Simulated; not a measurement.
Harmonic frequencies (cm⁻¹) at PBE0-D4/def2-TZVP from the program: 20, 178, 232, 346, 402, 516, 562, 680, 797, 1050, 1139, 1220, 1298, 1365, 1465, 1501, 3010, 3839.

Each molecule was computed in one conformer, which needn't be the lowest.

(1) Which molecule is it?
A. `OC(F)B(F)F`
B. `CC(O)C#N`
C. `[I][Al]1[CH2][CH2]1`
D. `[F][AlH][PH2]`

Answers

(1) A.

Wall times of runs on species here: PBE0-D4/def2-TZVP vibrational analysis (4 runs), 34 s to 3 min each. They ran on 2 to 4 threads of various Arm Neoverse and Intel Xeon processors. Shared hosts; development build.
